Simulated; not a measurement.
Calculated with an electronic-structure code (gas phase, PBE0-D4/def2-TZVP geometries, no zero-point term in ΔE). CCSD(T)/CBS is the MP2 limit (def2-TZVPP, def2-QZVPP) plus CCSD(T) − MP2 in def2-TZVPP, frozen cores. DFT in def2-TZVPP. B3LYP here is the variant with VWN-RPA as its local correlation; programs differ in this. HSE06 is defined as in plane-wave codes. Each species was taken in one conformer, which may not be the lowest.

Reaction (redistribution): `C=[C](S)[AlH][OH]` + `C#C[SiH3]` → `C#[C][AlH][OH]` + `C=C([SiH3])S`

```csv
level,ΔE (kJ/mol),difference from CCSD(T)/CBS
revPBE-D4,-12.2,2.0
r2SCAN-D4,-11.9,2.3
r2SCANh-D4,-12.1,2.1
HSE06-D4,-11.4,2.8
PBE-QIDH,-13.4,0.8
revPBE,-10.3,3.9
PBE0,-11.1,3.1
B3LYP,-11.2,3.0
BHLYP,-12.5,1.7
HF/def2-TZVPP,-15.0,-0.8
CCSD(T)/CBS,-14.2,0
```

Largest T1 diagnostic among the species: 0.014.

Leaving LDA and LC-ωPBE aside and taking each functional with its dispersion term where it has one, the values, not all of them listed here, spread over 3.2 kJ/mol, from ωB97X-V to PBE-D4.

CCSD(T)/CBS has its own doubt, a few kJ/mol and more with outer-core shells, so smaller differences from it don't rank the levels.

Wall-clock times of runs on species here (7 to 10 atoms): HSE06-D4/def2-TZVPP single point, 1 s on 2 threads; PBE0-D4/def2-TZVP vibrational analysis (4 runs), 29 s to 2.9 min each on 2 to 4 threads. They ran on various Arm Neoverse and Intel Xeon processors (where recorded). Some hosts were shared, so the times are rough. The program was a development build.
